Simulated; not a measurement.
```yaml
crystal:
  periodic: [false, false, false]
  atoms:
    - {symbol: C, position_ang: [1.853880, 0.425650, -1.067817]}
    - {symbol: Se, position_ang: [1.271996, -1.414013, -1.927925]}
    - {symbol: In, position_ang: [-1.874066, 0.265901, -2.402757]}
    - {symbol: Se, position_ang: [-0.632557, -1.854162, -0.469274]}
    - {symbol: C, position_ang: [0.197378, -2.132648, 1.199261]}
    - {symbol: Se, position_ang: [-1.493647, 2.545995, -1.110091]}
    - {symbol: C, position_ang: [-1.278363, 1.758541, 0.779074]}
    - {symbol: H, position_ang: [0.907231, 0.998400, -1.180818]}
    - {symbol: H, position_ang: [2.042028, 0.303857, 0.208345]}
    - {symbol: H, position_ang: [2.487642, 0.545735, -1.607873]}
    - {symbol: H, position_ang: [-0.503127, -2.391171, 1.888442]}
    - {symbol: H, position_ang: [0.865149, -2.824496, 1.317385]}
    - {symbol: H, position_ang: [0.604797, -1.261699, 1.339103]}
    - {symbol: H, position_ang: [-0.282349, 1.363772, 0.840303]}
    - {symbol: H, position_ang: [-2.182033, 0.674734, 1.205356]}
    - {symbol: H, position_ang: [-1.603020, 2.721584, 1.364747]}
basis:
  gaussian: {orbitals: def2-mTZVP}
hamiltonian: {xc: {name: B2GP-PLYP}}
accuracy: high
relax: {f_tol: 0.0001, max_steps: 1}
```

```sh
$ dft run in.yaml --threads 4 --pin off --events-out ev --progress --plain --max-ram 46080MiB --backend cuda --devices 0, --max-vram 37GiB
```

Problem. How does the program answer? (An estimate is asked.)

Solution. The calculation gave: No converged result was reached.
```
Functional definition: B2GP-PLYP
4922 factors; integrals over basis functions are off by at most 3.1e-9 eV
mean field evaluation 1: about -204398.3717 eV, gradient 5.3e1 eV
mean field evaluation 2: about -204398.8593 eV, gradient 5.3e1 eV
mean field evaluation 4: about -204405.8200 eV, gradient 5.3e0 eV
mean field evaluation 8: about -204405.9141 eV, gradient 5.8e-1 eV
mean field evaluation 16: about -204405.9151 eV, gradient 7.3e-4 eV
mean field -204405.91507722 eV, -7511.7788277824 hartree, gradient 6.0e-8 eV, S^2 0.000000; 0 other end points of the search recorded, 0 dependent functions left out
34 core orbitals not correlated: weight in the atoms' cores, before any rotation towards them, 1.000 or more for the frozen orbitals, at most 0.000 for the correlated occupied ones
reference -204405.91510176 eV, -7511.7788286840 hartree; 41, 41 occupied and 153, 153 virtual orbitals, 4922 factors
second order -38.32477097 eV of doubles, -0.00000000 eV of singles
mean field evaluation 32: about -204405.9151 eV, gradient 6.0e-8 eV
relax step   1: F+E_penalty+E_count = -204419.71199477 eV  Δ(F+E_penalty+E_count) = +0.000e0 eV  max|allowed force component| = 1.539e1 eV/Å  Δτ_max = 0.0000 Å  (57 SCF iters, accepted)
Error: geometry relaxation did not converge after 1 steps: max|allowed force component| = 1.54e1 eV/Å (threshold 1.0e-4). Raise `relax.max_steps` over both its present limit and 1, loosen `relax.f_tol`, or start from a geometry closer to equilibrium. Where this run's directory can be resumed (`checkpoint.write`), a resume goes on for up to `relax.max_steps` more
```

The run that failed lasted 18 s of wall time on one NVIDIA H100 GPU, with 4 threads of AMD EPYC 7R13. The host and GPU were shared with other jobs. The program was a development build.
